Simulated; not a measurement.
The numbers below are computed, except where a source is named.
The mean radii <r> (bohr) of the occupied orbitals of an atom or ion are listed with their occupations. Level of theory: scalar-relativistic Kohn-Sham, PBE, spin-polarised, spherical densities, finite nucleus; Fermi nuclear charge, rms radius of each element as measured or else 0.836 A^(1/3) + 0.57 fm (a radial shooting solver on a logarithmic mesh with Libxc functionals).

orbital  occ.      <r>
1s down     1  0.01143
1s up       1  0.01143
2s up       1  0.04791
2s down     1  0.04791
2p up       3  0.04633
2p down     3  0.04633
3s up       1   0.1241
3s down     1   0.1241
3p up       3   0.1312
3p down     3   0.1312
3d up       5   0.1202
3d down     5   0.1201
4s up       1   0.2658
4s down     1   0.2658
4p up       3   0.2917
4p down     3   0.2917
4d up       5   0.3012
4d down     5   0.3011
4f up       7   0.2896
4f down     7   0.2896
5s up       1   0.5349
5s down     1   0.5343
5p up       3   0.6086
5p down     3   0.6081
5d up       5   0.6958
5d down     5   0.6954
6s up       1    1.125
6s down     1    1.129
6p up       3    1.365
6p down     3    1.372
5f up       7   0.9001
5f down     4   0.9047

Name the element and its charge. Open shells, if any, are filled with parallel spins first.

Answer. Z = 103, lawrencium, charge +6: Lr6+ in [Rn] 5f11. The 1s radius gives Z: for a bare nucleus <r> = (2 gamma + 1)/(2Z) with gamma = sqrt(1 - (Z/c)^2), 0.01126 bohr for Z = 103, and screening makes it slightly larger (0.01143 here). The occupations add up to 97, and the charge is Z minus that.

Cost: the calculation behind this took 0.36 s of wall time on one thread (processor not recorded).
